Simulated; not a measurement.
A set of 12 reactions (ligand exchange), with CCSD(T)/CBS values in kJ/mol:

```json
{"reaction": "`O/C=N/[AsH2]` + `N[SiH3]` → `[SiH3]N[AsH2]` + `N=CO`", "ΔE": "-5.2"}
{"reaction": "`CC(Cl)OBF` + `CCO` → `CCOBF` + `CC(O)Cl`", "ΔE": "-13.2"}
{"reaction": "`CC([SiH3])Cl` + `[NH2][Ge][OH]` → `[NH2][Ge][O][SiH3]` + `CCCl`", "ΔE": "-118.7"}
{"reaction": "`B[NH][GaH][CH3]` + `N=C[SiH3]` → `[CH3][GaH]/[N]=C\\[SiH3]` + `BN`", "ΔE": "12.4"}
{"reaction": "`N#[C][Sn]([F])([C]#N)[C]#N` + H–F → `N#[C][Sn]([F])([F])[C]#N` + `C#N`", "ΔE": "-37.7"}
{"reaction": "`N=C(Cl)[SiH2][SiH3]` + `[SH][GeH3]` → `[SiH3][SiH2][S][GeH3]` + `N=CCl`", "ΔE": "-64.7"}
{"reaction": "`CC([SiH3])Cl` + `NC[SiH2]Cl` → `[SiH3]NC[SiH2]Cl` + `CCCl`", "ΔE": "-55.7"}
{"reaction": "`[BH2][GeH]([CH3])[SiH3]` + `OB(O)S` → `OB(S)O[SiH3]` + `[BH2][GeH2][CH3]`", "ΔE": "-62.9"}
{"reaction": "`[CH3][Al]([CH3])[GaH2]` + `BN` → `B[NH][Al]([CH3])[CH3]` + `[GaH3]`", "ΔE": "-62.1"}
{"reaction": "`C[Si](C)(F)P` + HI → `C[Si](C)(F)I` + PH₃", "ΔE": "-78.4"}
{"reaction": "`[CH3][AlH][C](=N)Cl` + HBr → `[CH3][AlH][Br]` + `N=CCl`", "ΔE": "-159.7"}
{"reaction": "`OCBCF` + HCl → `FCBCl` + CH₃OH", "ΔE": "-96.9"}
```

Calculated with an electronic-structure code (gas phase, PBE0-D4/def2-TZVP geometries, no zero-point term in ΔE). CCSD(T)/CBS adds triple-zeta CCSD(T) − MP2 to the extrapolated MP2 energy (def2 sets, frozen cores). This one scheme is used for every species. Double bonds are as drawn, so ΔE can hold a change between cis and trans. Functionals use def2-TZVPP. B3LYP here is the variant with VWN-RPA as its local correlation; programs differ in this. def2 core potentials past Kr. For As, Br, Ga, Ge, I, Sn outer-core shells are correlated without core-valence functions, which leaves a few kJ/mol of doubt a bond. Scalar relativity is left out up to krypton. Each species was taken in one conformer, which may not be the lowest. Close contacts that the SMILES don't draw, and that count in the energies: B···O 1.70 Å in `OCBCF`.

**Question.** Give the mean, mean absolute and largest difference (level minus CCSD(T)/CBS, kJ/mol) for: r2SCAN-D4, B3LYP-D4, ωB97X-V, ωB97M-V, PBE, r2SCAN, PBE0, B3LYP, HF/def2-TZVPP, SCS-MP2/def2-TZVPP, HF/def2-QZVPP, MP2/def2-QZVPP, HF/CBS(def2), MP2/CBS(def2). (Estimate.)

**Answer.** Computed: 
```tsv
level	mean	mean absolute	largest
r2SCAN-D4	-1.2	3.9	-13.3
B3LYP-D4	-2.0	4.3	-10.9
ωB97X-V	-1.1	2.2	-10.2
ωB97M-V	-0.7	2.3	-6.8
PBE	4.3	9.4	21.7
r2SCAN	-1.4	4.1	-14.3
PBE0	1.6	5.2	14.0
B3LYP	-3.0	6.1	-15.1
HF/def2-TZVPP	-12.8	13.9	-34.6
SCS-MP2/def2-TZVPP	-2.4	3.7	-10.3
HF/def2-QZVPP	-13.7	14.8	-35.2
MP2/def2-QZVPP	-2.0	3.3	-9.7
HF/CBS(def2)	-13.8	14.9	-35.3
MP2/CBS(def2)	-2.2	3.3	-8.9
```

The largest T1 diagnostic in the set is 0.015, for `N#[C][Sn]([F])([F])[C]#N` (customary mark 0.02).

CCSD(T)/CBS is a level of theory with its own doubt, and the functionals carry their triple-zeta basis error, so these figures describe this set and don't rank the functionals.

Wall-clock times of runs on species here (2 to 14 atoms): PBE0-D4/def2-TZVPP single point (44 runs), 0.15 to 5.5 s each on 2 to 4 threads, plus one NVIDIA H100 GPU for one of the runs; r2SCAN-D4/def2-TZVPP single point (44 runs), 0.5 to 9.5 s each on 2 to 4 threads, plus one NVIDIA H100 GPU for one of the runs; wB97X-V/def2-TZVPP single point (44 runs), 0.4 to 15 s each on 2 to 4 threads, plus one NVIDIA H100 GPU for one of the runs; CCSD(T)/def2-QZVPP single point (12 runs), 0.75 s to 9.2 min each on 2 to 4 threads, plus one NVIDIA H100 GPU for one of the runs; PBE0-D4/def2-TZVP relaxation (44 runs), 0.65 s to 2.1 min each on 2 to 4 threads, plus one NVIDIA H100 GPU for 2 of the runs; PBE0-D4/def2-TZVP vibrational analysis (40 runs), 1.2 s to 4.2 min each on 2 to 4 threads. They ran on various AMD EPYC, Arm Neoverse and Intel Xeon processors (where recorded). Some hosts and some GPUs were shared with other jobs. The program was a development build.
